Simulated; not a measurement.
All-electron atom: the actinium ion Ac+ in [Xe] 4f14 5d10 6s1.5 6p6 7s2 6d0.5 (fractional occupations, a model configuration). All-electron calculation, scalar-relativistic Kohn-Sham, r2SCAN, spin-unpolarised, spherical densities, finite nucleus; meta-GGA in the generalised Kohn-Sham scheme; Fermi nuclear charge, rms radius 5.6697 fm. Program: a radial shooting solver on a logarithmic mesh with Libxc functionals.

Unscreened Slater integrals over Kohn-Sham orbitals (cm^-1).

integral    value
F0(6d,6d)   65917
F2(6d,6d)   34678
F4(6d,6d)   23023
F0(6d,7s)   55964
G2(6d,7s)   20906
F0(6d,6p)   77545
F2(6d,6p)   35895
G1(6d,6p)   37928
G3(6d,6p)   23801
F0(6d,6s)   80639
G2(6d,6s)   18523
F0(7s,7s)   50663
F0(7s,6p)   61425
G1(7s,6p)  6234.0
F0(7s,6s)   62930
G0(7s,6s)  2851.6
F0(6p,6p)  101830
F2(6p,6p)   55716
F0(6p,6s)  110700
G1(6p,6s)   69830
F0(6s,6s)  123590

Derived for the open shells (J is the average intra-shell exchange parameter used in DFT+U). 6d: Racah B = F2/49 - 5 F4/441 = 446.7 cm^-1, C = 35 F4/441 = 1827 cm^-1, C/B = 4.09, F4/F2 = 0.664, J = (F2 + F4)/14 = 4122 cm^-1.

Run time: the calculation behind this took 0.12 s on one thread (processor not recorded).
